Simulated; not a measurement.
CH₁₀BNSi₂ (`BN([SiH3])[SiH2]C`), one more setting.

```yaml
crystal:
  periodic: [false, false, false]
  atoms:
    - {symbol: B, position_ang: [1.065246, 1.341643, -0.062048]}
    - {symbol: N, position_ang: [0.676001, 0.124774, 0.146800]}
    - {symbol: Si, position_ang: [1.210206, -0.746164, 1.390359]}
    - {symbol: Si, position_ang: [-0.394099, -0.517545, -0.886515]}
    - {symbol: C, position_ang: [-1.937063, 0.199989, -0.707179]}
    - {symbol: H, position_ang: [0.670103, 1.891523, -0.937377]}
    - {symbol: H, position_ang: [1.779970, 1.828386, 0.622523]}
    - {symbol: H, position_ang: [1.943508, -1.811130, 0.945884]}
    - {symbol: H, position_ang: [1.976620, 0.049173, 2.189171]}
    - {symbol: H, position_ang: [0.145026, -1.233893, 2.097398]}
    - {symbol: H, position_ang: [0.068265, -0.364610, -2.162761]}
    - {symbol: H, position_ang: [-0.452893, -1.855739, -0.594491]}
    - {symbol: H, position_ang: [-2.282636, 0.075058, 0.228308]}
    - {symbol: H, position_ang: [-1.892104, 1.185582, -0.898954]}
    - {symbol: H, position_ang: [-2.596115, -0.213781, -1.344162]}
basis:
  gaussian: {orbitals: def2-mTZVPP, nuclear_model: gaussian}
hamiltonian: {xc: {name: revPBE0}, pseudopotentials: {relativity: scalar}}
accuracy: high
output: {forces: true}
```

```sh
$ dft run in.yaml --threads 2 --pin off --events-out ev --progress --plain --max-ram 22528MiB --backend cpu
```

It prints (some lines left out):

```
Functional definition: revPBE0
3621 factors; integrals over basis functions are off by at most 7.7e-9 eV
mean field evaluation 1: about -19136.4889 eV, gradient 7.7e1 eV
mean field evaluation 2: about -19126.3331 eV, gradient 9.8e1 eV
mean field evaluation 4: about -19148.0009 eV, gradient 5.7e0 eV
mean field evaluation 8: about -19148.3779 eV, gradient 3.0e-1 eV
mean field evaluation 16: about -19148.3782 eV, gradient 3.9e-5 eV
mean field -19148.37818426 eV, -703.6899190346 hartree, gradient 4.3e-8 eV, S^2 0.000000; 0 other end points of the search recorded, 0 dependent functions left out
reference -19148.37818923 eV, -703.6899192173 hartree; 28, 28 occupied and 138, 138 virtual orbitals, 3621 factors
Total energy: -19148.37818923 eV, -703.6899192173 hartree
Relativity: scalar
Atom 0 at     1.065246     1.341643    -0.062048 Å, force     1.157955     3.579088    -0.650314 eV/Å
Atom 1 at     0.676001     0.124774     0.146800 Å, force    -0.220684    -1.266217     0.307407 eV/Å
Atom 2 at     1.210206    -0.746164     1.390359 Å, force     0.955467    -1.401703     2.061951 eV/Å
Atom 3 at    -0.394099    -0.517545    -0.886515 Å, force    -0.538437    -1.400526    -1.857891 eV/Å
Atom 4 at    -1.937063     0.199989    -0.707179 Å, force    -0.256950    -0.000531    -0.031070 eV/Å
Atom 5 at     0.670103     1.891523    -0.937377 Å, force    -0.942959     1.606353    -2.275683 eV/Å
Atom 6 at     1.779970     1.828386     0.622523 Å, force     1.907447     1.459129     1.733495 eV/Å
Atom 7 at     1.943508    -1.811130     0.945884 Å, force     1.573370    -2.287950    -0.864342 eV/Å
Atom 8 at     1.976620     0.049173     2.189171 Å, force     1.661266     1.600042     1.807680 eV/Å
Atom 9 at     0.145026    -1.233893     2.097398 Å, force    -2.205268    -1.072854     1.560287 eV/Å
Atom 10 at     0.068265    -0.364610    -2.162761 Å, force     0.975545     0.228187    -2.753309 eV/Å
Atom 11 at    -0.452893    -1.855739    -0.594491 Å, force    -0.147408    -2.857179     0.521259 eV/Å
Atom 12 at    -2.282636     0.075058     0.228308 Å, force    -1.411197    -0.440824     3.561183 eV/Å
Atom 13 at    -1.892104     1.185582    -0.898954 Å, force     0.085886     3.773853    -0.727533 eV/Å
Atom 14 at    -2.596115    -0.213781    -1.344162 Å, force    -2.594034    -1.518868    -2.393120 eV/Å
Dipole moment:    -0.229307    -0.076416     0.009817 e Å
```

Hardware: 2 threads of an AMD EPYC 7R13 on a shared host. Wall time 17 s, peak host memory 0.99 GiB.
